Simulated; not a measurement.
Problem. Coulomb parameter of the 4f shell of the gadolinium ion Gd3+ in the model configuration [Xe] 4f6 5d1, as a second difference U = [E(n + 0.5) + E(n - 0.5) - 2 E(n)] / (0.5)^2 with all orbitals relaxed. "Bare": the charge of the atom changes with n. "Screened": the 5d shell takes up the change at fixed total charge, which measures U(4f,4f) + U(5d,5d) - 2 U(4f,5d). Method: Dirac Kohn-Sham, PBEsol, spin-unpolarised, spherical densities, finite nucleus; open shells are shared between the two j in proportion to 2j + 1; Fermi nuclear charge, rms radius 5.1569 fm; computed with a radial shooting solver on a logarithmic mesh with Libxc functionals. Estimate both.

Solution. U(bare) = 19.655 eV, U(screened by 5d) = 5.601 eV.

Cost: 5 timed runs behind this took 0.16 s of wall time each, on one thread (processor not recorded).
